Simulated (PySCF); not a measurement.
CBr3, doublet, geometry from GFN2-xTB.

PySCF was given this input:
```python
from pyscf import gto, scf, dft

mol = gto.Mole()
mol.atom = '''
    Br   -0.90210057    1.60547864    0.00874749
    C    -0.00024609   -0.00644433    0.35123384
    Br   -0.93921857   -1.58329200   -0.04978510
    Br    1.84136133   -0.02108190   -0.01917391
'''
mol.basis = 'def2-sv(p)'
mol.spin = 1
mol.verbose = 5
mol.build()

mf = dft.UKS(mol)
mf.xc = 'b3lyp'
mf = mf.density_fit(auxbasis='def2-universal-jkfit')
mf.kernel()
```

Question: Predict the number of basis functions from DF-B3LYP/def2-SV(P) in PySCF.

Answer: 110

Question: What Mulliken (on the basis functions themselves) charges in atom order does DF-B3LYP/def2-SV(P) give?

Answer: Br1 0.05, C2 -0.15, Br3 0.05, Br4 0.05

These values belong to the state on which the SCF converged, which isn't shown to be the lowest.

Question: Roughly what does it cost on one core?

Answer: very roughly 15 core-seconds.
